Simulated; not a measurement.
No+, 101 electrons, occupied as [Hg] 5f14 6p5 7s2 (not the ground configuration). Method: Dirac Kohn-Sham, PBEsol, spin-unpolarised, spherical densities, point nucleus; open shells are shared between the two j in proportion to 2j + 1; computed with a radial shooting solver on a logarithmic mesh with Libxc functionals.

Radial electron density D(r) = 4 pi r^2 rho(r):

```
   r/bohr * D(r) (the largest magnitude, 202, reaches the edge; | marks zero)
 0.001266 |              *
 0.001485 |                 *
 0.001743 |                    *
 0.002045 |                       *
 0.002381 |                           *
 0.002794 |                              *
 0.003279 |                                  *
 0.003817 |                                      *
 0.004479 |                                         *
 0.005257 |                                           *
 0.006169 |                                             *
 0.007181 |                                             *
 0.008427 |                                            *
  0.00989 |                                           *
  0.01161 |                                         *
  0.01351 |                                       *
  0.01586 |                                       *
  0.01861 |                                        *
  0.02183 |                                           *
  0.02542 |                                               *
  0.02983 |                                                    *
    0.035 |                                                      *
  0.04075 |                                                     *
  0.04782 |                                                 *
  0.05612 |                                             *
  0.06586 |                                            *
  0.07667 |                                               *
  0.08997 |                                                    *
   0.1056 |                                                      *
   0.1239 |                                                 *
   0.1442 |                                         *
   0.1693 |                                   *
   0.1986 |                                    *
   0.2312 |                                        *
   0.2714 |                                       *
   0.3185 |                               *
   0.3737 |                     *
   0.4351 |               *
   0.5105 |              *
   0.5991 |              *
   0.7031 |            *
   0.8185 |          *
   0.9605 |       *
    1.127 |     *
    1.323 |   *
     1.54 |  *
    1.807 | *
    2.121 |*
    2.469 |*
    2.897 *
      3.4 *
     3.99 *
    4.645 *
    5.451 *
    6.396 *
    7.506 *
    8.738 *
```

D(r) has 5 maxima, at r = 0.00707, 0.0359, 0.102, 0.247, 0.553 bohr, and minima at 0.0155, 0.0633, 0.178, 0.515 bohr, inside which lie 2.14, 10.74, 30.25, 64.26 electrons.

The calculation behind this took 0.19 s (wall time) on one thread (processor not recorded).
